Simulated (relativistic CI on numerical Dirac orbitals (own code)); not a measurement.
Computed by Dirac-Coulomb-Breit CI, orbitals from a KLI potential per configuration, QED by a radiative potential, unscaled Slater integrals (own radial code, finite nucleus).

The strongest absorption lines from the ground level of an ion, among the configurations computed and to levels below about 2070 eV (vacuum wavelength in nm, gf): 1.1091 (0.13), 1.3516 (0.57), 1.5129 (0.052), 1.5899 (0.58), 1.6677 (0.45), 3.5173 (4.7), 4.3258 (0.23), 4.8101 (9.5e-06).

**Question.** Which ion is it?
A. Fr XLIV
B. Au XXXIV
C. Fr XLII
D. Pa XLVI

**Answer.** C. Fr XLII has 46 electrons and the ground level 4s2 4p6 4d10 1S_0; the strongest line goes to 4s2 4p6 4d9 4f 1P°_1. The pattern of lines fixes the number of electrons, and along that sequence the line energies rise steadily with the charge (about as its square where n changes within one kind of shell, about linearly where n is kept but much faster in heavy ions where fine structure, which grows about as Z⁴, sets the gap, and irregularly where shells cross), which fixes Z. Configurations outside the model, such as inner-shell arrays, can give stronger lines. At this charge energies of transitions that change n are usually good to better than 1 %, and those within a shell (Δn = 0) to a few per cent.

LS names give the leading component of a level, which can be under half, so a name can repeat, a term be missing and a line seem to break the LS rules.

Time and hardware: the calculation behind this took 1.4 s of wall time on one thread of Intel Xeon 6975P-C (Granite Rapids). The host was shared with other jobs.
